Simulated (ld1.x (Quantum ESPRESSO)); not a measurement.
**PBE PAW dataset for tantalum, scalar-relativistic all-electron reference.**

| Quantity | Value |
| --- | --- |
| Element | Ta |
| Generator | ld1.x (Quantum ESPRESSO) 7.5 |
| Type | PAW |
| Functional | PBE |
| Relativity | scalar-relativistic |
| Frozen core | [Xe] 4f14 |
| Valence charge | 5 |
| Reference configuration | 5d3 6s2 6p0 |
| Partial waves | 6s (bound): rcut 2.25, rcutus 2.80 bohr; 6s channel at 0.38 Ry: rcut 2.25, rcutus 2.80 bohr; 6p (bound, empty): rcut 3.90, rcutus 4.50 bohr; 6p channel at 3.35 Ry: rcut 3.90, rcutus 4.50 bohr; 5d (bound): rcut 2.65, rcutus 3.00 bohr; 5d channel at 4.15 Ry: rcut 2.65, rcutus 3.00 bohr |
| Local potential | all-electron potential smoothed inside 2.80 bohr (lloc = -1) |
| Core correction | Bessel-smoothed model core inside 2.30 bohr |
| Augmentation charge | BESSEL, radius 2.30 bohr |

All-electron outer shells of the reference configuration (PBE, scalar-relativistic, ld1.x):

```
shell  level (eV)  outermost node (bohr)  outermost maximum (bohr)
   5p      -39.40                   0.58                      1.13
   4f      -24.70                      –                      0.44
   6s       -5.44                   1.32                      2.78
   5d       -3.59                   0.65                      1.58
   6p       -1.39                   1.60                      3.89
```

Calculated quality:

```json
{"Cutoffs needed": "10 Ry and 12 Ry (the cutoffs (Ry, on a coarse ladder) from which the occupation-weighted sum of valence levels, in a spherical-Bessel basis at the reference potential, stays within 10 and 1 mRy of its value at 400 Ry)", "Ghost test": "no extra level below or beside the all-electron valence levels (s, p, d, f tested) (spherical-Bessel basis up to 400 Ry, 20 bohr box)", "Largest excitation error": "-230 meV (all-electron minus pseudo) for 5d2 6s0 6p0, out of 7 test configurations", "Lowest eigenvalue of the overlap operator": "0.21 (p channel)"}
```

Generation and tests took about 1.8 s on one core of a shared server CPU.
